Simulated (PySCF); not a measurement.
A species of formula C5H12Si has this rotational fingerprint, computed with CAM-B3LYP/def2-SVPD in PySCF (dipole) on a GFN2-xTB geometry, gas phase:

- Rotational constants: A = 7251, B = 1511, C = 1430 MHz
- Dipole components: |μa| = 0.65 D, |μb| = 0.00 D, |μc| = 0.22 D
- Inertial defect: -50.69 u·Å²
- κ: -0.97

Task: Which structure is it? (One computed conformer of each.)
A. `[CH2:1]=[CH:2][SiH2:3][CH2:4][CH2:5][CH3:6]` with C1–C2–Si3–C4 127°, C2–Si3–C4–C5 179°, Si3–C4–C5–C6 179°
B. `[CH3:1][C@H:2]1[CH2:3][C@@H:4]([SiH3:5])[CH2:6]1` with C1–C2–C3–C4 129°, C2–C3–C4–Si5 -130°, C3–C4–C6–C2 10°, C1–C2–C6–C4 -129°
C. `C(=C)[Si](C)(C)C`
D. `[CH3:1][C@H:2]1[CH2:3][C@H:4]([SiH3:5])[CH2:6]1` with C1–C2–C3–C4 133°, C2–C3–C4–Si5 104°, C3–C4–C6–C2 12°, C1–C2–C6–C4 -133°
E. `[CH3:1][CH:2]([CH3:3])[C@H:4]1[CH2:5][SiH2:6]1` with C1–C2–C4–C5 76°

Result: D. It is C[C@H]1C[C@H]([SiH3])C1, a near-prolate asymmetric top, point group Cs. The candidates at the same level (rigid rotor, commonest isotopes):

```csv
SMILES,A (MHz),B (MHz),C (MHz),μa (D),μb (D),μc (D),Δ (u·Å²),point group,rotor
C[C@H]1C[C@@H]([SiH3])C1,5996,1524,1502,0.70,0.00,0.49,-79.46,Cs,near-prolate asymmetric top
C=C[SiH2]CCC,9445,1002,957.3,0.16,0.48,0.02,-29.97,C1,near-prolate asymmetric top
C[C@H]1C[C@H]([SiH3])C1,7251,1511,1430,0.65,0.00,0.22,-50.69,Cs,near-prolate asymmetric top
C=C[Si](C)(C)C,3007,1924,1896,0.08,0.06,0.01,-164.19,C1,near-prolate asymmetric top
CC(C)[C@H]1C[SiH2]1,4856,1846,1459,0.03,0.09,0.02,-31.41,C1,asymmetric top
```

`C=C[SiH2]CCC` has B 34 % too low; `C[C@H]1C[C@@H]([SiH3])C1` has A 17 % too low; `CC(C)[C@H]1C[SiH2]1` has A 33 % too low; `C=C[Si](C)(C)C` has A 59 % too low. In the right answer the mirror of this Cs structure is the ac plane, so μb vanishes by symmetry. No structure here is proved a minimum.

Cost: 5 timed runs behind this (TDDFT CAM-B3LYP/def2-SVPD; inputs of 18 atoms) took 53 to 93 s of wall time each (median 69 s), on one thread of Arm Neoverse N1 or Intel Xeon Platinum 8259CL (where recorded). Some hosts were shared with other jobs.
